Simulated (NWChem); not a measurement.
```
                     SMILES   formula       geometry optimised at
-  ------------------------  --------  --------------------------
A  [Cl][Nb]([Cl])(=[S])[OH]  NbHSOCl2         PBE-D3(BJ)/def2-SVP
B         C[C@H]([SiH3])C#N   C3H7NSi  B3LYP/6-31G* (spherical d)
C               C#CC[SiH2]N   C3H7NSi  B3LYP/6-31G* (spherical d)
D          C1[SiH2]N[SiH2]1   CH7NSi2         PBE-D3(BJ)/def2-SVP
```

Rank by dipole moment, lowest first, as NWChem gives it at Hartree-Fock/def2-SVP; def2 core potentials past Kr. Flexible species stand in one conformer each, which need not be the lowest.

D (0.37 D), C (0.96 D), A (2.41 D), B (4.14 D)
